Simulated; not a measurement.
Reactions of CH8BNSi2 (`C[SiH2]B1N[SiH2]1`).

Isolated molecules relaxed with PBE0-D4/def2-TZVP; ΔE leaves out vibrations. CCSD(T)/CBS adds triple-zeta CCSD(T) − MP2 to the extrapolated MP2 energy (def2 sets, frozen cores). This one scheme is used for every species. Functionals use def2-TZVPP. def2 core potentials past Kr. For Ge, Sn, Te outer-core shells are correlated without core-valence functions, which leaves a few kJ/mol of doubt a bond. Scalar relativity is left out up to krypton. Each species was taken in one conformer, which may not be the lowest.

| reaction | CCSD/CBS(def2) (kcal/mol) | ωB97X-V (kcal/mol) |
| --- | --- | --- |
| `C[SiH2]B1N[SiH2]1` + `NB(O)F` → `C[SiH2]OB(N)F` + `B1N[SiH2]1` | -27.1 | -26.5 |
| `C[SiH2]B1N[SiH2]1` + `[CH3][GeH2][SH]` → `CB1N[SiH2]1` + `C[SiH2][GeH2][SH]` | -9.0 | -9.3 |
| `C[SiH2]B1N[SiH2]1` + `OB[TeH]` → `[TeH]B1N[SiH2]1` + `C[SiH2]BO` | 3.6 | 3.6 |
| `C[SiH2]B1N[SiH2]1` + `[OH][AlH][AlH2]` → `C[SiH2][AlH][AlH2]` + `OB1N[SiH2]1` | 9.7 | 8.4 |
| `C[SiH2]B1N[SiH2]1` + `FCS` → `C[SiH2]SCF` + `B1N[SiH2]1` | -15.5 | -15.5 |
| `C[SiH2]B1N[SiH2]1` + H₂S → `SB1N[SiH2]1` + `C[SiH3]` | -16.0 | -16.7 |
| `C[SiH2]B1N[SiH2]1` + `N[SiH2]F` → `C[SiH2]N[SiH2]F` + `B1N[SiH2]1` | -15.4 | -14.8 |
| `C[SiH2]B1N[SiH2]1` + `[F][SnH3]` → `C[SiH2][SnH3]` + `FB1N[SiH2]1` | -22.0 | -21.1 |
| `C[SiH2]B1N[SiH2]1` + `[NH2][GeH3]` → `C[SiH2][NH][GeH3]` + `B1N[SiH2]1` | -16.0 | -15.2 |
| `C[SiH2]B1N[SiH2]1` + `C#CCCl` → `C#CC[SiH2]C` + `ClB1N[SiH2]1` | -38.6 | -38.5 |

(1) Give the CCSD(T)/CBS values in the same order. (An estimate is asked.)

Largest T1 diagnostic: 0.014, for `B1N[SiH2]1`.

Results:

(1) The calculation gave: -26.2, -8.9, 3.8, 9.9, -15.5, -16.0, -14.9, -21.5, -15.4, -38.3 kcal/mol.

Wall-clock times of runs on species here (3 to 13 atoms): PBE0-D4/def2-TZVPP single point (28 runs), 0.25 to 6.5 s each on 2 to 4 threads, plus one NVIDIA H100 GPU for one of the runs; PBE0-D4/def2-TZVP vibrational analysis (22 runs), 2.9 s to 3 min each on 2 to 4 threads. They ran on various AMD EPYC, Arm Neoverse and Intel Xeon processors (where recorded). Some hosts and some GPUs were shared, and the program was a development build.
